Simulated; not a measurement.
All-electron atom: neutral uranium in [Rn] 5f3 6d1 7s2 (the NIST ground configuration).

Calculated with a radial shooting solver on a logarithmic mesh with Libxc functionals: scalar-relativistic Kohn-Sham, exchange-only LDA, spin-polarised, spherical densities, finite nucleus; open shells are filled with parallel spins first (spin-orbit coupling, left out, can overturn this in heavy ions); Fermi nuclear charge, rms radius 5.8571 fm.

Energy parts (hartree):
| part | energy |
|---|---|
| total | -27937.8180 |
| kinetic | 32807.4835 |
| electron-nucleus | -70702.7274 |
| Hartree | 10405.4958 |
| exchange | -448.0698 |

Orbitals (lengths in bohr, moments of r in powers of bohr; r(max) is where P^2 peaks):
\begin{tabular}{lrrrr}
orbital & occ. & eigenvalue (hartree) & r(max) & <r> \\ \hline
1s up & 1 & -4256.709 & 0.008138 & 0.01367 \\
1s down & 1 & -4256.709 & 0.008138 & 0.01367 \\
2s up & 1 & -795.9925 & 0.04835 & 0.05737 \\
2s down & 1 & -795.9918 & 0.04835 & 0.05737 \\
2p up & 3 & -662.1123 & 0.04128 & 0.05341 \\
2p down & 3 & -662.1117 & 0.04128 & 0.05341 \\
3s up & 1 & -200.9290 & 0.1368 & 0.1480 \\
3s down & 1 & -200.9197 & 0.1368 & 0.1480 \\
3p up & 3 & -163.7423 & 0.1395 & 0.1522 \\
3p down & 3 & -163.7326 & 0.1395 & 0.1522 \\
3d up & 5 & -131.2929 & 0.1140 & 0.1384 \\
3d down & 5 & -131.2851 & 0.1140 & 0.1384 \\
4s up & 1 & -51.11806 & 0.3046 & 0.3206 \\
4s down & 1 & -51.11069 & 0.3047 & 0.3206 \\
4p up & 3 & -38.96031 & 0.3255 & 0.3452 \\
4p down & 3 & -38.95346 & 0.3256 & 0.3452 \\
4d up & 5 & -26.67713 & 0.3286 & 0.3583 \\
4d down & 5 & -26.66960 & 0.3286 & 0.3582 \\
4f up & 7 & -13.64878 & 0.2852 & 0.3548 \\
4f down & 7 & -13.63827 & 0.2852 & 0.3547 \\
5s up & 1 & -11.34450 & 0.6332 & 0.6675 \\
5s down & 1 & -11.30794 & 0.6327 & 0.6666 \\
5p up & 3 & -7.57812 & 0.7039 & 0.7520 \\
5p down & 3 & -7.53061 & 0.7031 & 0.7506 \\
5d up & 5 & -3.61070 & 0.7977 & 0.8849 \\
5d down & 5 & -3.55058 & 0.7960 & 0.8827 \\
5f up & 3 & -0.11134 & 1.067 & 1.502 \\
5f down & 0 & -0.04087 & 1.063 & 1.547 \\
6s up & 1 & -1.74847 & 1.348 & 1.471 \\
6s down & 1 & -1.67338 & 1.348 & 1.473 \\
6p up & 3 & -0.84404 & 1.612 & 1.821 \\
6p down & 3 & -0.77511 & 1.615 & 1.831 \\
6d up & 1 & -0.07430 & 2.419 & 3.259 \\
6d down & 0 & -0.03131 & 2.502 & 3.759 \\
7s up & 1 & -0.14358 & 3.440 & 4.031 \\
7s down & 1 & -0.11168 & 3.580 & 4.302 \\
\end{tabular}

The highest occupied level is 6d up at -2.022 eV. The density falls to 0.001 e/bohr^3 at r = 5.39 bohr. Summed over all electrons, <r^2> = 107.0 bohr^2, which gives a Langevin (diamagnetic) susceptibility term of -84.8 x 10^-6 cm^3/mol.

The run behind this needed 2.1 s (wall time) on one thread (processor not recorded).
